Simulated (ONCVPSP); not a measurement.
**PBE ONCV dataset for plutonium, scalar-relativistic all-electron reference.**

ONCVPSP 4.0.1 input, shortened (lines: element, Z, core and valence counts, functional; n l f; lmax; l rc ep ncon nbas qcut; lloc lpopt rc5 dvloc0; l nproj debl; icmod fcfact rcfact), PBE, scalar-relativistic:

```
  Pu 94.00   13    4        4      upf
    1    0    2.00
    2    0    2.00
    2    1    6.00
    3    0    2.00
    3    1    6.00
    3    2   10.00
    4    0    2.00
    4    1    6.00
    4    2   10.00
    4    3   14.00
    5    0    2.00
    5    1    6.00
    5    2   10.00
    5    3    6.00
    6    0    2.00
    6    1    6.00
    7    0    2.00
    3
    0    2.45    0.00    4    8    5.90
    1    2.15    0.00    4    8    6.60
    2    2.10    0.15    3    6    5.50
    3    1.75    0.00    4    9    8.30
    4    4    1.20    1.00
    0    2    3.90
    1    2    1.10
    2    2    2.50
    3    1    2.50
    3    3.50    1.20
```

In the d channel the program set the typed energies aside and used 0.050, 2.550 Ha.

All-electron outer shells of the reference configuration (PBE, scalar-relativistic, ld1.x):

| shell | level (eV) | outermost node (bohr) | outermost maximum (bohr) |
| --- | --- | --- | --- |
| 6s | -49.01 | 0.75 | 1.29 |
| 6p | -22.38 | 0.85 | 1.56 |
| 7s | -3.85 | 1.69 | 3.47 |
| 5f | -1.97 | 0.42 | 0.99 |

Calculated quality:

```json
{
 "Cutoffs needed": "32 Ha and 58 Ha (the cutoffs (Ha) at which the residual kinetic energy of the hardest occupied pseudo-wave falls to 1 and 0.1 mHa per electron)",
 "Ghost test": "ghosts flagged at negative energy: s at -12.3 eV; GHOST(+) flagged for p at 105.2 eV; a true bound ghost makes a file unfit for plane-wave use",
 "Configuration tests": "2 of 4 tests not solved or not reliable",
 "rms error of d²Exc/dni dnj": "4.93 mHa without and 2.53 mHa with the model core"
}
```

Generation and tests took about 5.8 s on one core of a shared server CPU.
